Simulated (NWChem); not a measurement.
CH$_{3}$NO$_{3}$Si; SMILES N1=CO[Si]1(O)O

```xyz
9

O      0.0403     1.3588    -1.3012
Si    -0.0688     0.3501    -0.0039
O     -0.0294     1.3550     1.3006
N     -1.1499    -1.0792     0.0286
C     -0.0280    -1.7321     0.0089
O      1.1233    -0.9762    -0.0291
H      0.1831     0.9281    -2.1615
H     -0.3569     0.9638     2.1290
H      0.1127    -2.8336     0.0215
```
Atoms are numbered in this order, from 1.

Level: PBE-D3(BJ)/def2-SVP (NWChem), optimised geometry, unscaled harmonic frequencies. 

```
frequency (cm⁻¹)  IR intensity (km/mol)
----------------  ---------------------
92                                  3.9
188                                 9.3
264                                 7.9
285                               113.3
306                                 3.2
316                                94.5
467                                87.0
520                                16.5
588                                 7.1
766                               157.5
828                               170.9
883                                52.6
951                               284.2
955                                 2.9
998                               127.1
1103                              140.8
1248                                4.2
1549                              150.8
3054                               23.5
3779                              117.9
3783                              113.1
```

| Property | Result |
|---|---|
| zero-point energy | 32.8 kcal/mol |
| thermal correction to the enthalpy at 298.15 K (with zero-point energy) | 37.7 kcal/mol |
| heat capacity Cv | 23.7 cal/(mol K) |
| entropy at 298.15 K and 1 atm (symmetry number 1) | 81.0 cal/(mol K) |
| dipole moment | 0.89 D |

Rigid rotor and harmonic oscillator; modes under 100 cm⁻¹ make the entropy uncertain.
